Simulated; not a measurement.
Input (wB97M-V/def2-TZVPD):

Input:
```yaml
crystal:
  periodic: [false, false, false]
  atoms:
    - {symbol: C, position_ang: [-1.48612952, 0.22515758, 0.33021256]}
    - {symbol: C, position_ang: [-0.54091464, -0.98948741, 0.18312410]}
    - {symbol: C, position_ang: [0.70974864, -0.05032879, 0.19379081]}
    - {symbol: C, position_ang: [-0.34620454, 1.13416835, -0.17382777]}
    - {symbol: N, position_ang: [1.76495884, -0.41543867, -0.63463714]}
    - {symbol: H, position_ang: [-1.73302879, 0.42239304, 1.37809739]}
    - {symbol: H, position_ang: [-2.42270522, 0.21057874, -0.23751664]}
    - {symbol: H, position_ang: [-0.60874870, -1.43301497, -0.81417786]}
    - {symbol: H, position_ang: [-0.58987281, -1.78760055, 0.93251838]}
    - {symbol: H, position_ang: [0.95300413, 0.14405223, 1.27123106]}
    - {symbol: H, position_ang: [-0.22408537, 2.11994824, 0.29358299]}
    - {symbol: H, position_ang: [-0.35425218, 1.24003981, -1.26181390]}
    - {symbol: H, position_ang: [2.60597729, 0.07461581, -0.31925982]}
basis:
  gaussian:
    orbitals: def2-TZVPD
hamiltonian:
  xc: {name: wB97M-V}
total_charge: -1
output: {forces: true}
```

End of the output:

```
Total energy: -5765.92504737 eV, -211.8938372066 hartree
Atom 0 at    -1.486130     0.225158     0.330213 Å, force     0.089988    -0.037196    -0.007411 eV/Å
Atom 1 at    -0.540915    -0.989487     0.183124 Å, force     0.057163     0.123405     0.006625 eV/Å
Atom 2 at     0.709749    -0.050329     0.193791 Å, force    -0.615189     0.202853     0.214790 eV/Å
Atom 3 at    -0.346205     1.134168    -0.173828 Å, force     0.158531    -0.229730     0.015934 eV/Å
Atom 4 at     1.764959    -0.415439    -0.634637 Å, force     0.272959     0.076505    -0.046052 eV/Å
Atom 5 at    -1.733029     0.422393     1.378097 Å, force     0.027864    -0.007264    -0.011299 eV/Å
Atom 6 at    -2.422705     0.210579    -0.237517 Å, force     0.042456     0.005609     0.014222 eV/Å
Atom 7 at    -0.608749    -1.433015    -0.814178 Å, force     0.004977     0.027409     0.000139 eV/Å
Atom 8 at    -0.589873    -1.787601     0.932518 Å, force     0.007880     0.026251    -0.015155 eV/Å
Atom 9 at     0.953004     0.144052     1.271231 Å, force     0.017964    -0.035711    -0.123443 eV/Å
Atom 10 at    -0.224085     2.119948     0.293583 Å, force     0.020336    -0.053683    -0.005811 eV/Å
Atom 11 at    -0.354252     1.240040    -1.261814 Å, force    -0.004874    -0.019898     0.009312 eV/Å
Atom 12 at     2.605977     0.074616    -0.319260 Å, force    -0.080054    -0.078550    -0.051851 eV/Å
Dipole moment:    -0.983397     0.329259     0.557826 e Å
```

It need not be the lowest isomer of its formula. Whether it binds its extra electron was not tested at this geometry.
